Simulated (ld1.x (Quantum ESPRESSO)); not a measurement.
# Po (Z = 84): PAW pseudisation with LDA (PZ), fully relativistic reference atom.

```json
{
 "Element": "polonium",
 "Generator": "ld1.x (Quantum ESPRESSO) 7.5",
 "Type": "PAW",
 "Functional": "LDA (PZ)",
 "Relativity": "fully relativistic",
 "Frozen core": "[Xe] 4f14 5d10",
 "Valence charge": "6",
 "Reference configuration": "6s2 6p3 (charge +1)",
 "Partial waves": "6s (bound): rcut 1.40, rcutus 1.90 bohr; 6s channel at -1.35 Ry: rcut 1.40, rcutus 1.90 bohr; 6p (bound): rcut 1.75, rcutus 2.10 bohr; 6p channel at 0.75 Ry: rcut 1.75, rcutus 2.10 bohr; 6d channel at 0.4 Ry: rc 2.20 bohr",
 "Local potential": "the d channel",
 "Core correction": "Bessel-smoothed model core inside 1.15 bohr",
 "Augmentation charge": "BESSEL, radius 1.55 bohr"
}
```

Open shells are filled in proportion to 2j + 1 (rel_dist='average').

All-electron outer shells of the reference configuration (LDA (PZ), scalar-relativistic, ld1.x):

| shell | level (eV) | outermost node (bohr) | outermost maximum (bohr) |
| --- | --- | --- | --- |
| 6s | -25.31 | 0.96 | 1.77 |
| 6p | -13.22 | 1.10 | 2.24 |

**Question.** Does this generation succeed?

**Answer.** No. ld1.x (Quantum ESPRESSO) 7.5 stopped with "new_paw_hamiltonian: negative rho": the spherical valence density built from the smooth waves and the augmentation charge turned negative at some radius.

Time and hardware: the run behind this lasted 0.19 s of wall time on one thread (processor not recorded).
